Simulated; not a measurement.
Bh II, configuration [Rn] 5f13.5 6d5.5 7s1 (fractional occupations, a model configuration).

All-electron calculation, scalar-relativistic Kohn-Sham, PBE, spin-polarised, spherical densities, finite nucleus; open shells are filled with parallel spins first (spin-orbit coupling, left out, can overturn this in heavy ions); Fermi nuclear charge, rms radius 5.97 fm (estimated from 0.836 A^(1/3) + 0.57 fm). Program: a radial shooting solver on a logarithmic mesh with Libxc functionals.

Energy parts (eV):
part                       energy
total                 -1128699.99
kinetic                1439534.92
electron-nucleus      -2958323.69
Hartree                 407093.18
exchange-correlation    -17004.39

Orbitals (lengths in bohr, moments of r in powers of bohr; <r^-3> diverges for s and p1/2; r(90%) holds 90 % of the orbital's charge):
| orbital | occ. | eigenvalue (eV) | <1/r> | <r^-3> | r(90%) |
|---|---|---|---|---|---|
| 1s up | 1 | -169875.2 | 166.8 | - | 0.0202 |
| 1s down | 1 | -169875.2 | 166.8 | - | 0.0202 |
| 2s up | 1 | -33828.12 | 39.42 | - | 0.0707 |
| 2s down | 1 | -33828.00 | 39.42 | - | 0.0707 |
| 2p up | 3 | -26222.10 | 29.47 | 93240 | 0.0725 |
| 2p down | 3 | -26221.99 | 29.47 | 93240 | 0.0725 |
| 3s up | 1 | -8951.569 | 14.21 | - | 0.172 |
| 3s down | 1 | -8951.421 | 14.21 | - | 0.172 |
| 3p up | 3 | -6906.871 | 11.50 | 24050 | 0.187 |
| 3p down | 3 | -6906.710 | 11.50 | 24050 | 0.187 |
| 3d up | 5 | -5540.028 | 10.43 | 2257 | 0.177 |
| 3d down | 5 | -5539.854 | 10.43 | 2257 | 0.177 |
| 4s up | 1 | -2492.023 | 6.229 | - | 0.356 |
| 4s down | 1 | -2491.858 | 6.228 | - | 0.356 |
| 4p up | 3 | -1828.852 | 5.192 | 6833 | 0.397 |
| 4p down | 3 | -1828.708 | 5.191 | 6833 | 0.397 |
| 4d up | 5 | -1308.040 | 4.662 | 600.6 | 0.419 |
| 4d down | 5 | -1307.871 | 4.662 | 600.6 | 0.419 |
| 4f up | 7 | -806.0715 | 4.313 | 140.4 | 0.415 |
| 4f down | 7 | -805.8688 | 4.313 | 140.4 | 0.415 |
| 5s up | 1 | -619.4217 | 2.926 | - | 0.698 |
| 5s down | 1 | -618.8980 | 2.927 | - | 0.698 |
| 5p up | 3 | -401.9957 | 2.434 | 1874 | 0.806 |
| 5p down | 3 | -401.4349 | 2.435 | 1875 | 0.806 |
| 5d up | 5 | -216.8769 | 2.066 | 142.5 | 0.936 |
| 5d down | 5 | -216.2871 | 2.067 | 142.6 | 0.935 |
| 5f up | 7 | -47.0483 | 1.583 | 21.76 | 1.27 |
| 5f down | 6.5 | -46.1666 | 1.591 | 21.97 | 1.25 |
| 6s up | 1 | -107.7379 | 1.284 | - | 1.49 |
| 6s down | 1 | -106.4109 | 1.293 | - | 1.47 |
| 6p up | 3 | -53.7671 | 0.9823 | 323.8 | 1.91 |
| 6p down | 3 | -51.4900 | 0.9952 | 334.9 | 1.88 |
| 6d up | 5 | -13.6184 | 0.6283 | 11.89 | 3.09 |
| 6d down | 0.5 | -10.4595 | 0.6244 | 12.00 | 3.21 |
| 7s up | 1 | -15.5108 | 0.4742 | - | 3.84 |
| 7s down | 0 | -12.5992 | 0.4549 | - | 4.04 |

The highest occupied level is 6d down at -10.459 eV. The configuration is held as typed, so some empty levels lie below it. Summed over all electrons, <r^2> = 70.04 bohr^2, which gives a Langevin (diamagnetic) susceptibility term of -55.5 x 10^-6 cm^3/mol.

Timing: the run behind this took 0.48 s on one thread (processor not recorded).
